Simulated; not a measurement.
Reactions of C$_{2}$H$_{6}$Ge, SMILES `[CH2]1[CH2][GeH2]1`.

Computed with an electronic-structure code on PBE0-D4/def2-TZVP structures; ΔE is electronic, products minus reactants. CCSD(T)/CBS adds triple-zeta CCSD(T) − MP2 to the extrapolated MP2 energy (def2 sets, frozen cores). This one scheme is used for every species, atoms too. DFT in def2-TZVPP. Open shells (•) are unrestricted, without spin–orbit coupling. Spin–orbit coupling would lower the free atoms: a little for C; clearly for Ge. def2 core potentials past Kr. For Ga, Ge, I outer-core shells are correlated without core-valence functions, so the limit isn't a true one: a few kJ/mol of doubt a bond, and 10 to 20 or more in all where bonds break to atoms. Scalar relativity is left out up to krypton. One conformer a species, not always the lowest. Close contacts that the SMILES don't draw, and that count in the energies: S···Ga 2.77 Å in `[F][GaH][CH2]S`; Ga···S 2.62 Å in `S[CH2][GaH2]`.

```tsv
reaction	ωB97X-V (eV)	B2PLYP (eV)	PBE0-D4 (eV)	CCSD(T)/CBS(def2) (eV)
`[CH2]1[CH2][GeH2]1` → 2 C• + Ge• + 6 H•	31.91	31.44	31.88	31.92
`[CH2]1[CH2][GeH2]1` + `C=CCI` → `C=[CH][GeH]1[CH2][CH2]1` + `CI`	-0.13	-0.12	-0.09	-0.14
`[CH2]1[CH2][GeH2]1` → `C=[CH][GeH3]`	-0.36	-0.45	-0.27	-0.36
`[CH2]1[CH2][GeH2]1` + `[F][GaH][CH2]S` → `[F][GeH]1[CH2][CH2]1` + `S[CH2][GaH2]`	0.56	0.61	0.57	0.60
`[CH2]1[CH2][GeH2]1` → `C[CH2][GeH]`	-0.13	-0.19	-0.11	-0.11
```

Largest T1 diagnostic: 0.013, for `[F][GaH][CH2]S`.

Wall-clock times of runs on species here (5 to 13 atoms): PBE0-D4/def2-TZVPP single point (9 runs), 0.6 to 3.3 s each on 2 to 4 threads, plus one NVIDIA H100 GPU for one of the runs; PBE0-D4/def2-TZVP vibrational analysis (6 runs), 15 s to 2.1 min each on 2 to 4 threads. They ran on various AMD EPYC, Arm Neoverse and Intel Xeon processors (where recorded). Some hosts and some GPUs were shared with other jobs. The program was a development build.
